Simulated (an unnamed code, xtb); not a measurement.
# Isomers of C5H6ClFO in order of energy

8 gas-phase structures of C5H6ClFO, from a drawn sample of its isomers (lower ones may exist). Each was relaxed with GFN2-xTB; where two conformers were screened, the lower at r2SCAN-D4/def2-SVP is listed:

A. `O=CC/C=C(/F)CCl`, a singlet
B. `O=C1C[C@@H](CCl)[C@@H]1F`, a singlet
C. `CC/C=C(/F)C(=O)Cl`, a singlet
D. `CC/C(Cl)=C(/F)C=O`, a singlet
E. `CC(C)=C(Cl)C(=O)F`, a singlet
F. `F[C@@H]1COC=C(Cl)C1`, a singlet
G. `O=C(Cl)[C@H]1C[C@H](F)C1`, a singlet
H. `CC[C@H](Cl)C(F)=C=O`, a singlet

**Question.** Which do you expect lowest at r2SCAN-D4/def2-SVP, and how would the others follow?

**Answer.** Calculated order at r2SCAN-D4/def2-SVP: E (0.000), C (0.489), G (0.517), F (0.814), D (0.910), B (1.054), A (1.204), H (1.634) eV. Less than 1 kcal/mol parts C and G, so the order within that pair means little.

Energies above the lowest of each column, in eV; the last columns are at PBE-D3(BJ)/def2-SVP geometries and were run for some of them only (a dash: not run or not comparable):

| structure | GFN2-xTB | HF/STO-3G | r2SCAN-D4/def2-SVP | PBE-D3(BJ)/def2-SVP | CCSD(T)/def2-SVP + ΔMP2/def2-TZVPP |
| --- | --- | --- | --- | --- | --- |
| E | 0.186 | 0.736 | 0.000 | 0.000 | 0.000 |
| C | 0.604 | 0.898 | 0.489 | 0.430 | 0.501 |
| G | 0.097 | 0.069 | 0.517 | 0.429 | 0.398 |
| F | 0.000 | 0.000 | 0.814 | 0.832 | – |
| D | 0.920 | 1.320 | 0.910 | – | – |
| B | 0.619 | 0.323 | 1.054 | – | – |
| A | 1.194 | 1.467 | 1.204 | – | – |
| H | 1.193 | 1.578 | 1.634 | – | – |

CCSD(T)/def2-SVP + ΔMP2/def2-TZVPP puts E lowest of those it was run on; GFN2-xTB picks F, HF/STO-3G picks F. CCSD(T)/def2-SVP + ΔMP2/def2-TZVPP orders those it was run on as E (0.000), G (0.398), C (0.501) eV. Some further structures that were screened fall inside this span and aren't listed. Flexible structures stand in one conformer each, not always the lowest. Frequencies (GFN2-xTB) were run for C, E, G alone. ΔMP2 is the change of the MP2 energy from the smaller to the larger basis.

Over these structures GFN2-xTB departs from r2SCAN-D4/def2-SVP by 0.302 eV on average once a common shift is removed. The r2SCAN-D4/def2-SVP energy: about 1.9 s on a shared host (unnamed code).

Hardware used for the timed runs behind this: 4 threads of Arm Neoverse V2. The machines were shared, and the unnamed code was a development build.
